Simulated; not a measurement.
`C[CH](N)[GaH2]` + NH₃ → `[NH2][GaH2]` + `CCN` at 400 K and 1 bar (ligand exchange at a Ga–C bond).

Gas-phase electronic energies from the program, PBE0-D4/def2-TZVP geometries. CBS: MP2 limit from def2 TZ/QZ plus the TZ coupled-cluster correction, frozen cores. This one scheme is used for every species. For Ga outer-core shells are correlated without core-valence functions, which leaves a few kJ/mol of doubt a bond. Scalar relativity is left out up to krypton. One conformer a species, not always the lowest. Close contacts that the SMILES don't draw, and that count in the energies: Ga···N 2.54 Å in `C[CH](N)[GaH2]`.

| species | CCSD(T)/CBS energy (Eh) | H − E (kJ/mol) | S (J/(mol·K)) |
| --- | --- | --- | --- |
| `C[CH](N)[GaH2]` | -2059.53073 | 282.0 | 371.3 |
| NH₃ | -56.50880 | 104.2 | 203.1 |
| `[NH2][GaH2]` | -1981.05479 | 122.4 | 284.4 |
| `CCN` | -135.01652 | 265.7 | 294.1 |

H − E and S are ideal-gas, rigid-rotor, harmonic terms from PBE0-D4/def2-TZVP, for one conformer and one mirror image of each species. 1 Eh = 2625.50 kJ/mol, R = 8.31446 J/(mol·K).

Question: By hand: ΔE, ΔH, ΔS and ΔG.

Answer: ΔE = (-1981.05479) + (-135.01652) − (-2059.53073) − (-56.50880) = -0.03178 Eh = -83.4 kJ/mol. Δ(H − E) = 122.4 + 265.7 − 282.0 − 104.2 = 1.9, so ΔH = -81.5 kJ/mol. ΔS = 284.4 + 294.1 − 371.3 − 203.1 = 4.1 J/(mol·K). ΔG = -81.5 − 400 × (4.1)/1000 = -83.1 kJ/mol.

Question: By hand: the equilibrium constant, and the temperature at which ΔG would vanish if ΔH and ΔS stayed fixed.

Answer: log₁₀ K = −ΔG/(RT ln 10) = 10.9. ΔH and −TΔS have one sign here, so there is no such temperature. One of them is within its doubt of zero, so this could turn.

The number of gas molecules stays the same, so ΔS is small and ΔH decides. A doubt of 5 kJ/mol in ΔE shifts log₁₀ K by 0.7 here. Other conformers and mirror images would add mixing entropy, several J/(mol·K) or more a flexible species. These are equilibria of isolated gas molecules and say nothing of rates. Largest T1 diagnostic: 0.014 (customary marks: 0.02 for closed shells, 0.045 for open ones).

Wall times of runs on species here (4 to 12 atoms): PBE0-D4/def2-TZVP relaxation (4 runs), 2.3 to 58 s each on 2 to 4 threads, plus one NVIDIA H100 GPU for one of the runs; PBE0-D4/def2-TZVP vibrational analysis (4 runs), 7.5 s to 2 min each on 2 to 4 threads, plus one NVIDIA H100 GPU for one of the runs. They ran on AMD EPYC 7R13 or AMD EPYC 9R45 (where recorded). Some hosts and some GPUs were shared with other jobs. The program was a development build.
